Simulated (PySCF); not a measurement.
# SMILES Fc1cccnc1, C$_{5}$H$_{4}$FN

Molfile (atoms numbered from 1):
```
C5H4FN
     RDKit          3D

 11 11  0  0  0  0  0  0  0  0999 V2000
    2.5695    0.2483    0.0212 F   0  0  0  0  0  0  0  0  0  0  0  0
    1.2394    0.0430    0.0061 C   0  0  0  0  0  0  0  0  0  0  0  0
    0.3753    1.1245    0.0327 C   0  0  0  0  0  0  0  0  0  0  0  0
   -0.9829    0.8531    0.0155 C   0  0  0  0  0  0  0  0  0  0  0  0
   -1.3941   -0.4719   -0.0247 C   0  0  0  0  0  0  0  0  0  0  0  0
   -0.5566   -1.4942   -0.0494 N   0  0  0  0  0  0  0  0  0  0  0  0
    0.7402   -1.2504   -0.0351 C   0  0  0  0  0  0  0  0  0  0  0  0
    0.7610    2.1321    0.0665 H   0  0  0  0  0  0  0  0  0  0  0  0
   -1.7044    1.6546    0.0338 H   0  0  0  0  0  0  0  0  0  0  0  0
   -2.4438   -0.7314   -0.0368 H   0  0  0  0  0  0  0  0  0  0  0  0
    1.4019   -2.1051   -0.0558 H   0  0  0  0  0  0  0  0  0  0  0  0
  1  2  1  0
  2  3  1  0
  3  4  2  0
  4  5  1  0
  5  6  2  0
  6  7  1  0
  7  2  2  0
  3  8  1  0
  4  9  1  0
  5 10  1  0
  7 11  1  0
M  END
```

Computed, not measured: PySCF, quadratic response CAM-B3LYP/aug-cc-pVDZ first hyperpolarisability, Taylor convention, gas phase. Geometry: GFN2-xTB.

Question: Give the tensor of the static β(0;0,0) in the axes of these coordinates.

Answer: In au, Taylor convention; rows are the first index (the induced dipole):
|  | xx | yy | zz | xy | xz | yz |
| --- | --- | --- | --- | --- | --- | --- |
| x | +135.1 | +19.2 | +29.1 | +11.1 | +0.9 | -0.1 |
| y | +11.1 | +5.3 | -10.7 | +19.2 | -0.1 | +1.0 |
| z | +0.9 | +1.0 | -0.2 | -0.1 | +29.1 | -10.7 |

Norm of βᵢ = ⅓ Σⱼ (βᵢⱼⱼ + βⱼᵢⱼ + βⱼⱼᵢ): 183.5 au, hyper-Rayleigh value 68.7 au.

Cost: the PySCF run behind this (11 atoms in its input) took 40 s of wall time on one thread of Arm Neoverse N1, with a peak memory of 0.69 GiB. The host was shared with other jobs, which can slow a run.
